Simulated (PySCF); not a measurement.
# Excitation energy of At by level of theory

At [Xe] 4f14 5d10 6s2 6p5 (2P) → At [Xe] 4f14 5d10 6s2 6p4 7s1 (4P), as a difference of total energies. All numbers are calculated (PySCF 2.14, a scalar-relativistic core potential, in aug-cc-pVTZ-PP with one added diffuse shell each of d, f type with ECP60MDF (6s5p5d3f, 67 functions)). Correlated levels: valence: 5s2 5p6 5d10 frozen. The calculations carry no spin-orbit coupling.

| method | excitation energy (cm⁻¹) |
| --- | --- |
| UHF | 46214 |
| LDA | 50683 |
| PBE | 49353 |
| PBE0 | 50190 |
| r2SCAN | 50972 |
| r2SCAN0 | 51036 |
| BHandHLYP | 51495 |
| M06-2X | 49776 |
| TPSSh | 51230 |
| MP2 (valence) | 48905 |
| SCS-MP2 (valence) | 49912 |

Spin-orbit coupling is strong in these open shells (close to jj coupling). The scalar numbers leave it out and a first-order estimate fails, so it can dominate the gap to the real levels.

The promoted electron is Rydberg-like, and one or two diffuse shells describe it only roughly, which tends to raise the upper state.
